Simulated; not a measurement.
The cluster B₂O₅H₄. Charge 0, multiplicity 1. Geometry PBE-D4/def2-SVP; atoms count from 1.

```
atom   x (Å)   y (Å)   z (Å)
  B1   1.060   1.243   0.742
  B2  -0.693  -1.135  -0.753
  O3   0.133   0.230   0.974
  O4  -1.472  -0.016  -1.197
  O5  -2.102  -0.675   0.006
  O6   2.077   1.133  -0.133
  O7   0.416  -0.957   0.110
  H8  -0.641  -2.198  -1.335
  H9   2.049   0.245  -0.550
 H10  -1.692  -0.109   0.726
 H11   0.865   2.237   1.410
```

The structure holds 2 bonds between oxygen atoms, so isomers without such links may lie far lower. Another isomer (singlet) lies 5.14 eV lower at PBE0-D4/def2-TZVP; other spin states weren't run for this one.

(1) Estimate the Mulliken populations from the PBE0/def2-TZVP orbitals of the program.

(2) And the Mayer bond orders between bonded heavy atoms (over 0.3)?

Results:

(1) 
```tsv
atom	charge (e)
B1	0.27
B2	0.21
O3	-0.26
O4	-0.18
O5	-0.18
O6	-0.39
O7	-0.23
H8	0.02
H9	0.34
H10	0.38
H11	0.03
```
Mulliken values and Mayer orders depend strongly on the basis.

(2) B1–O3 1.12 (1.39 Å); B1–O6 1.40 (1.35 Å); B2–O4 0.97 (1.43 Å); B2–O5 0.56 (1.67 Å); B2–O7 1.08 (1.42 Å); O3–O7 0.78 (1.49 Å); O4–O5 0.87 (1.51 Å).
